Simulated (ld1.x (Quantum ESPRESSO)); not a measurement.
LDA (PZ) ultrasoft dataset for Ac (Z = 89), scalar-relativistic all-electron reference.

ld1.x (Quantum ESPRESSO) 7.5 input, shortened:

```
&input
   title='Ac', zed=89., rel=1, dft='PZ', iswitch=3,
   config='[Rn] 5f0 6d0 7s0 7p0'
 /
 &inputp
   pseudotype=3, tm=.true., lloc=-1, rcloc=3.20,
   nlcc=.true., rcore=2.40
 /
8
7S  1  0   0.00   0.00  3.20  3.45  0.0
7S  1  0   0.00  -1.10  3.20  3.45  0.0
6P  2  1   6.00   0.00  2.70  3.50  0.0
7P  3  1   0.00   0.00  2.70  3.50  0.0
6D  3  2   0.00   0.00  4.20  4.50  0.0
6D  3  2   0.00  -0.80  4.20  4.50  0.0
5F  4  3   0.00   0.00  2.10  2.50  0.0
5F  4  3   0.00  -0.95  2.10  2.50  0.0
 &test
   configts(1)='5f0 6p6 6d0 7s0 7p0'
 /
```

All-electron outer shells of the reference configuration (LDA (PZ), scalar-relativistic, ld1.x):

| shell | level (eV) | outermost node (bohr) | outermost maximum (bohr) |
| --- | --- | --- | --- |
| 5d | -102.19 | 0.45 | 0.86 |
| 6s | -62.50 | 0.83 | 1.45 |
| 6p | -41.46 | 0.95 | 1.73 |
| 5f | -21.19 | 0.47 | 1.24 |
| 6d | -21.08 | 1.16 | 2.40 |
| 7s | -20.48 | 1.85 | 3.23 |
| 7p | -14.97 | 2.24 | 3.95 |

(1) Is the overlap operator S = 1 + Σ q|β⟩⟨β| positive definite (Bessel basis up to 400 Ry)?

## Answers

(1) No: its lowest eigenvalue is -1.745, in the d channel, so the generalised eigenproblem breaks down once the basis is large enough.

Test run stopped at test 3 of 9 (negative norm?), 2 before it not solved. Not counted: 5f0 6p6 6d1 7s2 7p0 (solver errors, printed error -435 eV); 5f0 6p6 6d1 7s1 7p0 (solver errors, printed error -3.4 eV).

A Bessel basis up to 400 Ry misses an occupied level by 0.33 Ry, so cutoffs and ghosts were not judged. Its overlap operator is not positive definite in a basis up to 400 Ry (lowest eigenvalue d -1.74), so the file is unfit for use: the generalised eigenproblem breaks down once the basis is large enough, and its test numbers describe a broken file.

Cost: the calculation behind this took 3.6 s of wall time on one thread (processor not recorded).
